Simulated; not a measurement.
Gas-phase electronic energies from the program, PBE0-D4/def2-TZVP geometries. CCSD(T)/CBS is the MP2 limit (def2-TZVPP, def2-QZVPP) plus CCSD(T) − MP2 in def2-TZVPP, frozen cores. This one scheme is used for every species. Double bonds are as drawn, so ΔE can hold a change between cis and trans. DFT in def2-TZVPP. B3LYP here is the variant with VWN-RPA as its local correlation; programs differ in this. One conformer a species, not always the lowest.

Reaction (formal exchange of groups at a B–N bond): `NB/N=C/O` + `C/C=C\F` → `C/C(BN)=C\F` + `N=CO`

| level | ΔE (kcal/mol) | difference from CCSD(T)/CBS |
| --- | --- | --- |
| r2SCAN-D4 | 9.6 | 0.5 |
| PBE0-D4 | 9.4 | 0.3 |
| ωB97M-V | 9.8 | 0.7 |
| r2SCAN | 9.8 | 0.7 |
| B3LYP | 11.3 | 2.2 |
| HF/def2-TZVPP | 13.0 | 3.9 |
| HF/def2-QZVPP | 13.0 | 3.9 |
| MP2/def2-QZVPP | 9.2 | 0.1 |
| SCS-MP2/def2-QZVPP | 9.6 | 0.5 |
| HF/CBS(def2) | 13.0 | 3.9 |
| CCSD(T)/CBS | 9.1 | 0 |

Largest T1 diagnostic among the species: 0.015.

In def2-TZVPP, CCSD(T) changes the Hartree–Fock value by −3.8 kcal/mol (the triples alone add −0.4 kcal/mol) and MP2 changes it by −3.8 kcal/mol. The D4 term adds −1.1 kcal/mol with B3LYP and −0.6 kcal/mol with PBE0; it sums over pairs of atoms, weighted by their polarisabilities, and B3LYP, whose exchange is more repulsive, gets the larger term.

CCSD(T)/CBS has its own doubt, a few kJ/mol and more with outer-core shells, so smaller differences from it don't rank the levels.

Wall-clock times of runs on species here (6 to 13 atoms): PBE0-D4/def2-TZVPP single point (4 runs), 0.85 to 3.6 s each on 2 to 4 threads; wB97M-V/def2-TZVPP single point (4 runs), 3.4 to 14 s each on 2 to 4 threads; MP2/def2-QZVPP single point (3 runs), 19 to 34 s each on 2 to 4 threads; CCSD(T)/def2-QZVPP single point, 9.2 min on 2 threads. They ran on Arm Neoverse V1 or Arm Neoverse V2 (where recorded). Some hosts were shared, and the program was a development build.
